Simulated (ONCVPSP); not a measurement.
Building the ONCV potential for manganese (Mn) (PBE, scalar-relativistic).

ONCVPSP 4.0.1 input, shortened (lines: element, Z, core and valence counts, functional; n l f; lmax; l rc ep ncon nbas qcut; lloc lpopt rc5 dvloc0; l nproj debl; icmod fcfact rcfact), PBE, scalar-relativistic:

```
  Mn 25.00    3    5        4      upf
    1    0    2.00
    2    0    2.00
    2    1    6.00
    3    0    2.00
    3    1    6.00
    3    2    5.00
    4    0    1.75
    4    1    0.25
    2
    0    1.40    0.00    3    6    7.00
    1    1.30    0.00    5    8   12.30
    2    1.20    0.00    4    9   13.20
    4    4    1.15    0.00
    0    2    1.00
    1    2    1.80
    2    1    3.90
    1    0.55    0.00
```

All-electron outer shells of the reference configuration (PBE, scalar-relativistic, ld1.x):

| shell | level (eV) | outermost node (bohr) | outermost maximum (bohr) |
| --- | --- | --- | --- |
| 2s | -744.36 | 0.08 | 0.23 |
| 2p | -630.60 | – | 0.19 |
| 3s | -86.31 | 0.34 | 0.74 |
| 3p | -55.03 | 0.31 | 0.75 |
| 3d | -7.19 | – | 0.76 |
| 4s | -5.38 | 1.05 | 2.51 |
| 4p | -1.58 | 1.16 | 3.38 |

Problem. Estimate the cutoffs (Ha) at which the residual kinetic energy of the hardest occupied pseudo-wave falls to 1 and 0.1 mHa per electron.

Solution. 65 Ha and 74 Ha.

Problem. What does a ghost test show?

Solution. No bound ghost flagged; no localised positive-energy state flagged.

Problem. Which valence shell sets the plane-wave cutoff?

Solution. 3d: 65 Ha for 1 mHa per electron, against 28 Ha for 3p.

Its largest configuration-test error is -0.4 meV (3s2 3p6 3d5 4s1 4p0). 1 of 4 tests not solved or not reliable.

The ONCVPSP run behind this took 6 s of wall time on one thread (processor not recorded).
